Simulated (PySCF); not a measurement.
**C3H8Zn: core ionisation energies**

Compound: ZnMeEt, C3H8Zn (singlet state).
Structure used (PBE0-D3(BJ)/def2-SVP), in Å, numbered top down from 1:
```
atom  x, y, z in Å
Zn1   -0.2624   -0.3900    0.7094
C2    -0.2691   -0.4195    2.6581
H3    -0.7413    0.4865    3.0729
H4     0.7548   -0.4710    3.0638
H5    -0.8239   -1.2878    3.0499
C6    -0.2495   -0.3622   -1.2495
C7     0.5555    0.7719   -1.8839
H8    -1.2987   -0.3158   -1.5940
H9     0.1257   -1.3384   -1.6063
H10    0.5248    0.7412   -2.9871
H11    0.1801    1.7646   -1.5854
H12    1.6194    0.7377   -1.5970
```

The calculation used PySCF, delta-SCF UKS SCAN, pcX-2 on the ionised atom (unc-x2c-TZVPall on a metal), pcseg-1 elsewhere, spin-free X2C. Each binding energy is the total energy of the core-ionised species, with the hole localised on one atom, minus that of the ground state; both are solved self-consistently, so orbital relaxation is included.

List the computed XPS lines with their assignment.

```tsv
atom(s)	environment	level	binding energy (eV)	above the level's lowest (eV)	count
C2	carbon bonded to Zn and 3 H	C 1s	289.44	0.00	1
C6	carbon bonded to C, Zn and 2 H	C 1s	289.46	+0.02	1
C7	carbon bonded to C and 3 H	C 1s	290.37	+0.93	1
```

Lowest listed C 1s: C2, bonded to 3 H and Zn. Highest, 0.93 eV above it: C7, bonded to C and 3 H. The values 289.44 and 289.46 eV lie too close for their order to be trusted.

Which photon wavelength matches the C 1s of C2 threshold?

λ = hc/E = 12398.42 eV Å / 289.44 eV = 42.836 Å.

Not every level is listed. No level of zinc is listed. Geometry: PBE0-D3(BJ)/def2-SVP; no solvent, vibrations or thermal averaging. Metal 2p energies of this one-determinant scheme are less reliable than its 1s energies.

Hardware: one thread, Intel Xeon Platinum 8259CL at 2.50 GHz (x86_64), no GPU, shared host with 96 logical CPUs at a one-minute load of 55. Cost: 35 s, 0.51 GiB resident at most.
